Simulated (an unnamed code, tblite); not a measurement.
Removing and adding an electron: (Me2Al-mu-SH)3 (C6H21Al3S3). Charge 0, multiplicity 1. Geometry: PBE-D4/def2-SVP. The unnamed code, gas phase; energy differences of separate SCF runs; the oxidised species was run as a doublet alone; the reduced species was run as a doublet alone.

```csv
atom,x (Å),y (Å),z (Å)
Al1,-2.131,0.758,-0.086
C2,-1.551,1.761,1.509
C3,-3.996,0.824,-0.712
S4,-0.711,1.315,-1.923
Al5,1.609,1.182,-1.331
C6,2.450,0.047,-2.702
C7,2.055,3.035,-0.843
S8,1.883,-0.052,0.700
Al9,0.535,-1.979,1.065
C10,1.432,-3.390,0.030
C11,0.112,-2.009,2.990
S12,-1.548,-1.565,-0.075
H13,-2.095,1.407,2.411
H14,-0.468,1.691,1.735
H15,-1.791,2.840,1.394
H16,-4.160,0.239,-1.641
H17,-4.301,1.872,-0.919
H18,-4.696,0.429,0.055
H19,-0.848,0.144,-2.608
H20,2.025,-0.979,-2.722
H21,3.541,-0.056,-2.518
H22,2.328,0.477,-3.719
H23,1.970,3.709,-1.722
H24,1.382,3.438,-0.056
H25,3.095,3.116,-0.462
H26,1.296,0.814,1.571
H27,2.439,-3.616,0.441
H28,0.849,-4.336,0.045
H29,1.567,-3.107,-1.035
H30,-0.561,-2.855,3.245
H31,1.030,-2.130,3.604
H32,-0.390,-1.076,3.323
H33,-2.355,-1.947,0.956
```

The xTB rows come from tblite.

```
           level  −HOMO (eV)  vertical IE (eV)  −LUMO (eV)  vertical EA (eV)  HOMO–LUMO gap (eV)  IE − EA (eV)                       remarks
        GFN1-xTB       10.83             12.68        5.81              3.98                5.02          8.70                             –
        GFN2-xTB        9.89             11.74        5.26              3.18                4.63          8.56                             –
 PBE-D4/def2-SVP        6.24                 –        1.02             -0.71                5.23             –  HOMO above zero (-1 doublet)
PBE0-D4/def2-SVP        7.54              8.96        0.18             -1.01                7.36          9.97  HOMO above zero (-1 doublet)
```

Run but left out: PBE-D4/def2-SVP (charge +1 doublet: an occupied level 0.14 eV above an empty one).   A HOMO above zero means that the electron is unbound at that level or that self-interaction error raises the level; the energy of removing that electron tells which. Raw xTB energy differences between charge states are shifted by several eV; the methods need an empirical correction for them. Sets without diffuse functions give affinities that are too small. A negative affinity means that the extra electron isn't bound; its size then hangs on the basis.

Wall-clock times with 33 atoms in the input: PBE-D4/def2-SVP single point in the unnamed code (2 runs), 8.5 to 19 s each on 4 threads; PBE0-D4/def2-SVP single point in the unnamed code (3 runs), 13 to 61 s each on 4 threads. They ran on Arm Neoverse V1. The hosts were shared with other jobs. The unnamed code was a development build.
